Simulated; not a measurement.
Start from `C#C[BH][ZnH]` and change one atom or group to get `C#CB[SiH2][SeH]`.

PBE0-D4/def2-TZVP geometries, multiplicity 1. Each molecule was computed in one conformer, which needn't be the lowest. `C#CB[SiH2][SeH]` holds a close contact that its SMILES doesn't draw: Se···B 2.28 Å.

Scalar relativity is left out up to krypton. Spin–orbit coupling is left out; it splits and shifts lone-pair levels of the heavy atoms by tenths of an eV.

| property | `C#C[BH][ZnH]` |
| --- | --- |
| HOMO energy (PBE0/def2-TZVPP) / eV | -6.78 |
| HOMO–LUMO gap (B3LYP/def2-TZVPP) / eV | 3.72 |
| LUMO energy (B3LYP/def2-TZVPP) / eV | -2.89 |
| LUMO energy (PBE/def2-TZVPP) / eV | -3.63 |
| HOMO–LUMO gap (PBE0/def2-TZVPP) / eV | 4.07 |
| zero-point energy (PBE0-D4/def2-TZVP) / kJ/mol | 96.5 |

Task: What does the change do to each property? (An estimate is asked.)

Result: The calculation gave: 
| property | `C#CB[SiH2][SeH]` | shift |
| --- | --- | --- |
| HOMO energy (PBE0/def2-TZVPP) / eV | -6.90 | -0.12 |
| HOMO–LUMO gap (B3LYP/def2-TZVPP) / eV | 5.41 | 1.69 |
| LUMO energy (B3LYP/def2-TZVPP) / eV | -1.28 | 1.61 |
| LUMO energy (PBE/def2-TZVPP) / eV | -1.90 | 1.73 |
| HOMO–LUMO gap (PBE0/def2-TZVPP) / eV | 5.82 | 1.75 |
| zero-point energy (PBE0-D4/def2-TZVP) / kJ/mol | 151.0 | 54.5 |

With PBE0 the HOMO falls by 0.12 eV and the LUMO rises by 1.63 eV, so the gap widens by about 1.75 eV. PBE moves the HOMO by -0.12 eV and ωB97M-V by -0.07 eV. The zero-point energy changes by 54.5 kJ/mol with +9 modes.

B3LYP here is the variant with VWN-RPA as its local correlation; programs differ in this.

Positive LUMOs are unbound, so they and the gaps depend on the basis.

Wall times of runs on species here (7 to 10 atoms): PBE0-D4/def2-TZVPP single point (2 runs), 3.2 to 4.1 s each; B97M-V/def2-TZVPP single point (2 runs), 9.5 to 11 s each; wB97M-V/def2-TZVPP single point (2 runs), 12 to 16 s each; PBE0-D4/def2-TZVP relaxation (2 runs), 38 to 45 s each; PBE0-D4/def2-TZVP vibrational analysis (2 runs), 1.8 to 3.3 min each. They ran on 2 to 4 threads of Arm Neoverse V1 or Arm Neoverse V2. The hosts were shared, and the program was a development build.
